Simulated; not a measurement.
**Which method gave which barrier?**

Saddle point of CH6ClNSi, closed shell (CH₆ClNSi ([CH3][SiH]([NH2])[Cl]) → SiNH₂Cl ([NH][SiH][Cl]) + CH₄; bonds formed: C2–H4; bonds broken: Si1–C2, N3–H4), PBE0-D4/def2-TZVP structure:

```
10
angstrom
Si -0.8030 -0.3606 -0.3822
C 1.1363 0.4101 -0.0516
N -1.2931 0.1673 1.0590
H 0.1552 0.4777 0.7670
H -1.0141 0.2622 -1.7114
Cl -0.5799 -2.3601 -0.8467
H 1.2305 1.3220 -0.6370
H 1.5045 -0.4514 -0.6187
H 1.7982 0.4530 0.8210
H -2.1346 0.0798 1.6005
```

Computed with an electronic-structure code (basis: def2-TZVPP, with def2-QZVPP for the basis limit); correlated methods freeze the cores. Extrapolation: Hartree–Fock as exp(−7.88 √X), correlation as X^−2.97. Four methods, as single points on the PBE0-D4 structures, gave these electronic barriers from the start structure: 74.96, 81.10, 84.74, 100.67 kcal/mol.

The methods were, in alphabetical order, CCSD(T), HF, PBE-D4, PBE0-D4. Which gave which? (Judge from chemistry; the calculation decides.)

The calculation gives: PBE-D4 74.96; PBE0-D4 81.10; CCSD(T) 84.74; HF 100.67 kcal/mol. For comparison, CCSD(T) at an estimated basis limit (MP2 extrapolated from triple and quadruple zeta, plus CCSD(T) − MP2 in triple zeta) gives 83.92 kcal/mol.

The T1 diagnostic stays at or below 0.016.

Labels in which every atom is bracketed show which atoms are joined, not bond orders.

For scale, one of the runs: CCSD(T)/def2-TZVPP, 230 basis functions, launched by `dft run in.yaml --threads 4 --pin off --events-out ev --progress --plain --max-ram 9574MiB`. Hardware: 4 CPU threads of an Arm Neoverse V1, shared host. Wall time 89 s; peak host memory 3.7 GiB.
